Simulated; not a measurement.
Relaxation path of CH7FSi2 (intended: SMILES FC[SiH2][SiH3]) (all coordinates scaled by 0.85). Level of theory: PBE/def2-TZVP, restricted.

```xyz
11

F     -1.3739    -1.3288     0.0301
C     -1.3138    -0.2482     0.4859
Si    -0.2536     0.6110    -0.3237
Si     1.4575    -0.1988    -0.1827
H     -1.0501    -0.3021     1.3896
H     -2.1599     0.1640     0.4293
H     -0.2059     1.7662     0.1507
H     -0.5916     0.6660    -1.5256
H      1.4080    -1.3547    -0.6553
H      1.7909    -0.2539     1.0205
H      2.2926     0.4793    -0.8190
```
Charge 0, spin multiplicity 1.

Energy above the end point at the optimiser's evaluations (trial steps that it rejected included):

```
evaluation | kcal/mol
        1 | ############################## 237.21
        2 | ####### 58.66
        3 | # 8.86
        4 |  0.86
        5 |  0.28
        6 |  0.43
        7 |  0.08
        8 |  0.01
        9 |  0.03
       10 |  0.00
       11 |  0.00
       12 |  0.00
       13 |  0.00
       14 |  0.00
       15 |  0.00
```

Distances along the way (Å):

```csv
evaluation,Si3–Si4,C2–Si3,Si3–H7
1,1.90,1.59,1.25
3,2.26,1.81,1.46
6,2.35,1.91,1.50
9,2.35,1.91,1.50
12,2.35,1.91,1.50
15,2.35,1.91,1.50
```

Outcome: the intended bonds are there; minimum (C1). Another start of this set ends 53.0 kcal/mol lower at this level (F[SiH2]C[SiH3]; C1).
